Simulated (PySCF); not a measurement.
Spin-Hamiltonian simulation

Molecule: `InChI=1S/C5H8O2/c1-3-5(6)7-4-2/h3H,1,4H2,2H3`.

Bonds (- single, = double, # triple, : aromatic): C1=C2 1.334 Å, C2-C3 1.483 Å, C3=O4 1.206 Å, C3-O5 1.338 Å, O5-C6 1.425 Å, C6-C7 1.506 Å. C1 carries H8, H9; C2 carries H10; C6 carries H11, H12; C7 carries H13, H14, H15. H9 is cis to C3; H8 is trans to C3.

[PySCF 2.14: spin–spin couplings from B3LYP/pcJ-1 (without the spin–dipole term); shieldings: GIAO wB97X-D/pcSseg-2; PBE0-D3(BJ)/def2-SVP geometry; no solvent model; rapidly exchanging positions averaged; single conformer; no relativistic terms]

Referencing at the same level of theory: 1H vs TMS.

The 5-spin Hamiltonian (Zeeman plus full scalar coupling among like nuclei) was diagonalised exactly; lines are Lorentzian, 1.0 Hz wide, and the maxima above 3 % are listed with the tallest set to 100.

Peak list at 400 MHz for the spins H11/H12/H13/H14/H15:
```csv
Hz,ppm,height
1592.4,3.981,16
1584.2,3.960,50
1576.0,3.940,50
1567.8,3.919,17
516.1,1.290,51
508.0,1.270,100
499.8,1.249,49
```

Task: Extract the chemical shifts and coupling constants behind this pattern (give the signs of the calculation).

Result: 
Shifts (ppm): H11/H12 3.95, H13/H14/H15 1.27.
Couplings (Hz): H11–H12: -14.3; H11–H13, H11–H14, H11–H15, H12–H13, H12–H14, H12–H15: 8.2; H13–H14, H13–H15, H14–H15: -14.1.
These are the parameters used. A line list fixes at most the relative signs, and those only where coupling is strong; other parameter sets or atom labellings may fit too, and couplings well below the line width leave little trace. Couplings within a CH3 group never show.

Unscaled 3J(H,H) at this level run about 10 % above measured values.

Wall times with 15 atoms in the input: B3LYP/pcJ-1 indirect spin-spin coupling, 38 s; wB97X-D/pcSseg-2 NMR shielding, 66 s. They ran on one thread (processor not recorded). Each time covers all that its run computed.
